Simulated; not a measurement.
The gradient vanishes at this geometry of LaH3 (point group D3h).

```xyz
4

La     0.0000     0.0000     0.0000
H     -1.0650     0.0000     1.8446
H     -1.0650     0.0000    -1.8446
H      2.1299     0.0000     0.0000
```
Charge 0, spin multiplicity 1.

### Question
A frequency calculation with PBE0-D3(BJ)/def2-TZVP with def2 ECPs, restricted follows. What does it show?

### Answer
First-order saddle, 284i cm⁻¹. Harmonic wavenumbers (cm⁻¹): 284i, 601, 601, 1347, 1347, 1404. The lowest imaginary mode moves mainly H2, H3, H4. Stepping along it and relaxing lowers the energy by 0.084 eV: the bonds are kept, in a shape that is pyramidal, angles summing to 332° (that point against this one: sorted bond angles differing by up to 9°), and the point group is then C3v (minimum). The finite-difference Hessian keeps the D3 coordination weights fixed. Spin–orbit coupling is left out, which matters for heavy atoms.
